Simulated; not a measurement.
Ionisation ladder of actinium, from Ac XLV to Ac LXVI. Each ion is in the ground configuration listed by NIST, and IE = E(next ion) - E(this ion). Method: non-relativistic Kohn-Sham, TPSS, spin-polarised, spherical densities, point nucleus; open shells are filled with parallel spins first (spin-orbit coupling, left out, can overturn this in heavy ions); meta-GGA in the generalised Kohn-Sham scheme; relativity is left out, which matters for an element this heavy; computed with a radial shooting solver on a logarithmic mesh with Libxc functionals.

species        configuration  E (hartree)  IE, Delta-SCF (eV)  -e(HOMO) (eV)     HOMO  IE, NIST (eV)       kind  error (eV)
Ac XLV              [Kr] 4d9  -22492.0030              2376.2         2343.2  4d down           2362     theory       +14.2
Ac XLVI             [Kr] 4d8  -22404.6787              2442.4         2409.3  4d down           2430     theory       +12.4
Ac XLVII            [Kr] 4d7  -22314.9215              2508.9         2475.6  4d down           2503     theory        +5.9
Ac XLVIII           [Kr] 4d6  -22222.7210              2575.6         2542.2  4d down           2572     theory        +3.6
Ac XLIX             [Kr] 4d5  -22128.0704              2661.3         2627.0    4d up           2639     theory       +22.3
Ac L                [Kr] 4d4  -22030.2683              2730.3         2695.7    4d up           2762     theory       -31.7
Ac LI               [Kr] 4d3  -21929.9334              2799.5         2764.8    4d up           2833     theory       -33.5
Ac LII              [Kr] 4d2  -21827.0539              2869.0         2834.2    4d up           2908     theory       -39.0
Ac LIII             [Kr] 4d1  -21721.6202              2938.7         2903.8    4d up           2980     theory       -41.3
Ac LIV                  [Kr]  -21613.6258              3208.4         3175.4       4p           3264     theory       -55.6
Ac LV      [Ar] 3d10 4s2 4p5  -21495.7184              3274.1         3241.4  4p down           3334     theory       -59.9
Ac LVI     [Ar] 3d10 4s2 4p4  -21375.3964              3338.6         3306.7  4p down           3409     theory       -70.4
Ac LVII    [Ar] 3d10 4s2 4p3  -21252.7053              3425.1         3391.4    4p up           3479     theory       -53.9
Ac LVIII   [Ar] 3d10 4s2 4p2  -21126.8364              3492.0         3458.7    4p up           3811     theory      -319.0
Ac LIX     [Ar] 3d10 4s2 4p1  -20998.5081              3557.6         3525.1    4p up           3893     theory      -335.4
Ac LX          [Ar] 3d10 4s2  -20867.7679              3731.3         3700.5       4s           4093     theory      -361.7
Ac LXI         [Ar] 3d10 4s1  -20730.6441              3804.1         3773.1    4s up           4175  semi-emp.      -370.9
Ac LXII            [Ar] 3d10  -20590.8467              6792.5         6713.7       3d           6767     theory       +25.5
Ac LXIII            [Ar] 3d9  -20341.2254              6950.9         6871.6  3d down           6923     theory       +27.9
Ac LXIV             [Ar] 3d8  -20085.7848              7110.0         7030.3  3d down           7088     theory       +22.0
Ac LXV              [Ar] 3d7  -19824.4961              7269.8         7189.8  3d down           7265     theory        +4.8
Ac LXVI             [Ar] 3d6  -19557.3362              7429.9         7349.8  3d down           7430     theory        -0.1

Reference values: NIST Atomic Spectra Database (exp. = measured, semi-emp. = semi-empirical, theory = theoretical value adopted there). The ionisation energy per charge of the ion left behind rises most, in proportion, at Ac LXII ([Ar] 3d10), from 62.362 to 109.56 eV. Relativity is left out here, which matters for elements this heavy. Open shells are spherical and high-spin; term and fine-structure splittings are not resolved.

Timing: 23 timed runs behind this took 0.1 to 0.15 s of wall time each (median 0.13 s), on one thread (processor not recorded).
